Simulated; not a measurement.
Results of a calculation; reference values are marked as such.
Rg, configuration [Rn] 5f14 6d10 7s1 (a chosen configuration; the ground configuration is not known).

Code: a radial shooting solver on a logarithmic mesh with Libxc functionals. Model: scalar-relativistic Kohn-Sham, PBE, spin-polarised, spherical densities, point nucleus; open shells are filled with parallel spins first (spin-orbit coupling, left out, can overturn this in heavy ions).

Energy parts (eV):
| part | energy |
|---|---|
| total | -1249657.03 |
| kinetic | 1671077.80 |
| electron-nucleus | -3348178.05 |
| Hartree | 445756.29 |
| exchange-correlation | -18313.07 |

Orbitals (lengths in bohr, moments of r in powers of bohr; <r^-3> diverges for s and p1/2):
[
 {"orbital": "1s up", "occ.": "1", "eigenvalue (eV)": "-188950.9", "<1/r>": "187.6", "<r^-3>": "-", "<r>": "0.009892"},
 {"orbital": "1s down", "occ.": "1", "eigenvalue (eV)": "-188950.8", "<1/r>": "187.6", "<r^-3>": "-", "<r>": "0.009892"},
 {"orbital": "2s up", "occ.": "1", "eigenvalue (eV)": "-38301.35", "<1/r>": "44.08", "<r^-3>": "-", "<r>": "0.04162"},
 {"orbital": "2s down", "occ.": "1", "eigenvalue (eV)": "-38301.34", "<1/r>": "44.08", "<r^-3>": "-", "<r>": "0.04162"},
 {"orbital": "2p up", "occ.": "3", "eigenvalue (eV)": "-28724.46", "<1/r>": "30.99", "<r^-3>": "111500", "<r>": "0.04206"},
 {"orbital": "2p down", "occ.": "3", "eigenvalue (eV)": "-28724.46", "<1/r>": "30.99", "<r^-3>": "111500", "<r>": "0.04206"},
 {"orbital": "3s up", "occ.": "1", "eigenvalue (eV)": "-10225.07", "<1/r>": "15.64", "<r^-3>": "-", "<r>": "0.1088"},
 {"orbital": "3s down", "occ.": "1", "eigenvalue (eV)": "-10225.07", "<1/r>": "15.64", "<r^-3>": "-", "<r>": "0.1088"},
 {"orbital": "3p up", "occ.": "3", "eigenvalue (eV)": "-7672.863", "<1/r>": "12.12", "<r^-3>": "29240", "<r>": "0.1187"},
 {"orbital": "3p down", "occ.": "3", "eigenvalue (eV)": "-7672.856", "<1/r>": "12.12", "<r^-3>": "29240", "<r>": "0.1187"},
 {"orbital": "3d up", "occ.": "5", "eigenvalue (eV)": "-6141.103", "<1/r>": "10.92", "<r^-3>": "2591", "<r>": "0.1095"},
 {"orbital": "3d down", "occ.": "5", "eigenvalue (eV)": "-6141.097", "<1/r>": "10.92", "<r^-3>": "2591", "<r>": "0.1095"},
 {"orbital": "4s up", "occ.": "1", "eigenvalue (eV)": "-2898.461", "<1/r>": "6.814", "<r^-3>": "-", "<r>": "0.2322"},
 {"orbital": "4s down", "occ.": "1", "eigenvalue (eV)": "-2898.451", "<1/r>": "6.814", "<r^-3>": "-", "<r>": "0.2322"},
 {"orbital": "4p up", "occ.": "3", "eigenvalue (eV)": "-2074.943", "<1/r>": "5.501", "<r^-3>": "8453", "<r>": "0.2612"},
 {"orbital": "4p down", "occ.": "3", "eigenvalue (eV)": "-2074.931", "<1/r>": "5.501", "<r^-3>": "8453", "<r>": "0.2612"},
 {"orbital": "4d up", "occ.": "5", "eigenvalue (eV)": "-1491.973", "<1/r>": "4.923", "<r^-3>": "705.3", "<r>": "0.2698"},
 {"orbital": "4d down", "occ.": "5", "eigenvalue (eV)": "-1491.961", "<1/r>": "4.923", "<r^-3>": "705.3", "<r>": "0.2698"},
 {"orbital": "4f up", "occ.": "7", "eigenvalue (eV)": "-946.5144", "<1/r>": "4.565", "<r^-3>": "165.4", "<r>": "0.2564"},
 {"orbital": "4f down", "occ.": "7", "eigenvalue (eV)": "-946.5027", "<1/r>": "4.565", "<r^-3>": "165.4", "<r>": "0.2564"},
 {"orbital": "5s up", "occ.": "1", "eigenvalue (eV)": "-739.3766", "<1/r>": "3.213", "<r^-3>": "-", "<r>": "0.4595"},
 {"orbital": "5s down", "occ.": "1", "eigenvalue (eV)": "-739.3634", "<1/r>": "3.213", "<r^-3>": "-", "<r>": "0.4595"},
 {"orbital": "5p up", "occ.": "3", "eigenvalue (eV)": "-467.1678", "<1/r>": "2.611", "<r^-3>": "2392", "<r>": "0.5332"},
 {"orbital": "5p down", "occ.": "3", "eigenvalue (eV)": "-467.1513", "<1/r>": "2.612", "<r^-3>": "2392", "<r>": "0.5332"},
 {"orbital": "5d up", "occ.": "5", "eigenvalue (eV)": "-256.1568", "<1/r>": "2.227", "<r^-3>": "175.4", "<r>": "0.6028"},
 {"orbital": "5d down", "occ.": "5", "eigenvalue (eV)": "-256.1320", "<1/r>": "2.227", "<r^-3>": "175.4", "<r>": "0.6028"},
 {"orbital": "5f up", "occ.": "7", "eigenvalue (eV)": "-62.9975", "<1/r>": "1.779", "<r^-3>": "29.25", "<r>": "0.7302"},
 {"orbital": "5f down", "occ.": "7", "eigenvalue (eV)": "-62.9675", "<1/r>": "1.779", "<r^-3>": "29.25", "<r>": "0.7301"},
 {"orbital": "6s up", "occ.": "1", "eigenvalue (eV)": "-127.3843", "<1/r>": "1.447", "<r^-3>": "-", "<r>": "0.9463"},
 {"orbital": "6s down", "occ.": "1", "eigenvalue (eV)": "-127.3576", "<1/r>": "1.447", "<r^-3>": "-", "<r>": "0.9462"},
 {"orbital": "6p up", "occ.": "3", "eigenvalue (eV)": "-56.0611", "<1/r>": "1.095", "<r^-3>": "457.5", "<r>": "1.200"},
 {"orbital": "6p down", "occ.": "3", "eigenvalue (eV)": "-55.9862", "<1/r>": "1.097", "<r^-3>": "458.8", "<r>": "1.198"},
 {"orbital": "6d up", "occ.": "5", "eigenvalue (eV)": "-6.5089", "<1/r>": "0.6998", "<r^-3>": "16.53", "<r>": "1.868"},
 {"orbital": "6d down", "occ.": "5", "eigenvalue (eV)": "-6.1185", "<1/r>": "0.7058", "<r^-3>": "16.91", "<r>": "1.855"},
 {"orbital": "7s up", "occ.": "1", "eigenvalue (eV)": "-8.7717", "<1/r>": "0.4987", "<r^-3>": "-", "<r>": "2.550"},
 {"orbital": "7s down", "occ.": "0", "eigenvalue (eV)": "-8.1461", "<1/r>": "0.4978", "<r^-3>": "-", "<r>": "2.562"}
]

The highest occupied level is 6d down at -6.119 eV. The configuration is held as typed, so some empty levels lie below it. Spin moment in Bohr magnetons: 1. The density falls to 0.001 e/bohr^3 at r = 4.35 bohr. Summed over all electrons, <r^2> = 78.19 bohr^2, which gives a Langevin (diamagnetic) susceptibility term of -61.9 x 10^-6 cm^3/mol.

Timing: the run behind this took 0.58 s of wall time on one thread (processor not recorded).
